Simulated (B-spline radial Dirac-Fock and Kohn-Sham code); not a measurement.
**X-ray scattering factor of Ra⁹⁺**

System: the Ra⁹⁺ ion in the configuration [Xe] 4f14 5d10 6s1.

Model: relativistic Hartree-Fock (Dirac-Fock) wave functions, averaged over the configuration. Program: a radial atomic solver. f₀ is the Fourier transform of the spherical electron density, S the Waller-Hartree incoherent function, and s = sin θ/λ.

| s (Å⁻¹) | f₀ | S |
| --- | --- | --- |
| 0 | 79.000 | 0.000 |
| 0.03 | 78.837 | 0.160 |
| 0.04 | 78.710 | 0.283 |
| 0.06 | 78.352 | 0.626 |
| 0.07 | 78.121 | 0.843 |
| 0.09 | 77.560 | 1.359 |
| 0.12 | 76.486 | 2.306 |
| 0.15 | 75.160 | 3.403 |
| 0.2 | 72.491 | 5.418 |
| 0.25 | 69.409 | 7.502 |
| 0.32 | 64.739 | 10.376 |
| 0.42 | 58.064 | 14.341 |
| 0.53 | 51.460 | 18.535 |
| 0.68 | 44.168 | 23.897 |
| 0.88 | 36.930 | 30.171 |
| 1.12 | 30.352 | 36.021 |
| 1.44 | 23.594 | 41.920 |
| 1.85 | 17.946 | 48.092 |
| 2.37 | 14.312 | 54.501 |
| 3.04 | 11.487 | 60.439 |
| 3.9 | 8.363 | 65.163 |
| 5 | 5.870 | 68.959 |
| 6.41 | 4.560 | 72.062 |

f₀ starts at the number of electrons, 79, and has fallen to half at s ≈ 0.81 Å⁻¹. The sum of ⟨r²⟩ over the electrons is 24.70 bohr².

Values without a named source are computed, but for edge energies of neutral atoms, which are taken from tables.
